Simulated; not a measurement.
Isomers of C12H16S2Ti (singlet), relaxed with PBE-D4/def2-SVP; total energies from the program at PBE0-D4/def2-TZVP.

| isomer | description | energy (Eh) |
| --- | --- | --- |
| A | TiCp2(SMe)2 (C12H16S2Ti) | -2112.04911 |
| B | Ti(C5H4Me)2(SH)2 (C12H16S2Ti) | -2112.07337 |

Single mean-field runs in def2-TZVP are fitted with def2-universal-jkfit.

Task: Work out the relative energies (1 Eh = 2625.5 kJ/mol) and the Boltzmann populations at 1200 K from electronic energies alone (R = 8.314 J/mol/K).

Result: ΔE: A 63.7, B 0.0 kJ/mol. RT = 9.98 kJ/mol. Factors exp(−ΔE/RT): A 0.00169, B 1; sum 1.002. Populations: A 0.2 %, B 99.8 %. Zero-point energy, vibrational entropy and symmetry numbers are left out and can shift these; an error of 4 kJ/mol changes a ratio by a factor of 1.5. Over the other density-functional and correlated levels in def2 sets, the gap between B and A ranges from 57 to 87 kJ/mol.

Of two timed runs behind this (PBE0-D4/def2-TZVP single point; inputs of 31 atoms), the shorter took 3.4 s of wall time and the longer 4.2 s, on one NVIDIA H100 GPU, with 2 threads of AMD EPYC 7R13. The hosts and some GPUs were shared, and the program was a development build.
